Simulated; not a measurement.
The same ligand exchange along the group Mg, Zn, Cd.

Gas-phase electronic energies from the program, PBE0-D4/def2-TZVP geometries. CBS: MP2 limit from def2 TZ/QZ plus the TZ coupled-cluster correction, frozen cores. This one scheme is used for every species. def2 core potentials past Kr. For Cd, Mg outer-core shells are correlated without core-valence functions, which leaves a few kJ/mol of doubt a bond. Scalar relativity is left out up to krypton. Each species was taken in one conformer, which may not be the lowest.

```tsv
reaction	CCSD(T)/CBS(def2) (kJ/mol)
`C[CH2][Mg][NH2]` + HCl → `C[CH2][Mg][Cl]` + NH₃	-150
`C[CH2][Zn][NH2]` + HCl → `C[CH2][Zn][Cl]` + NH₃	?
`C[CH2][Cd][NH2]` + HCl → `C[CH2][Cd][Cl]` + NH₃	-147
```

Question: Fill in the missing values. (An estimate is asked.)

Answer: the program gave: `C[CH2][Zn][NH2]` + HCl → `C[CH2][Zn][Cl]` + NH₃: -131.9 kJ/mol.

Largest T1 diagnostic: 0.014, for `C[CH2][Zn][NH2]`.

Wall times of runs on species here: PBE0-D4/def2-TZVP vibrational analysis (8 runs), 1.5 s to 2.7 min each. They ran on 2 to 4 threads of various AMD EPYC, Arm Neoverse and Intel Xeon processors (where recorded). Some shared hosts; development build.
